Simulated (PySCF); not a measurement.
**Relaxation of singlet [AtS4]-**

Method: B3LYP/[At def2-SVPD with ECP60, S def2-SVPD], scalar-relativistic core potentials, density fitting, no spin–orbit coupling, PySCF. A (50,194) grid was used.

A start displaced from a saddle point along its imaginary mode, of D2d symmetry, held to at least that symmetry:

```xyz
5
charge -1 multiplicity 1, angstrom
At    0.0000    0.0000    0.0000
S     2.5383    0.0000    0.2500
S     0.0000    2.5383   -0.2500
S    -2.5383    0.0000    0.2500
S     0.0000   -2.5383   -0.2500
```

Task: What does it relax to?

Result: It ends at Td with At–S 2.459 Å (×4); S–At–S 109.5° (×6) (after a last refinement on a finer grid). The frequency run here used a shortcut that can spoil soft modes, so no verdict on minimum or saddle point is given.

Task: How much energy is released, and in how many steps?

Result: 163.0 kJ/mol in 9 steps.

With an element this heavy the missing spin–orbit coupling can shift these numbers.

The relaxation took roughly 2.7 core-minutes on a shared host.
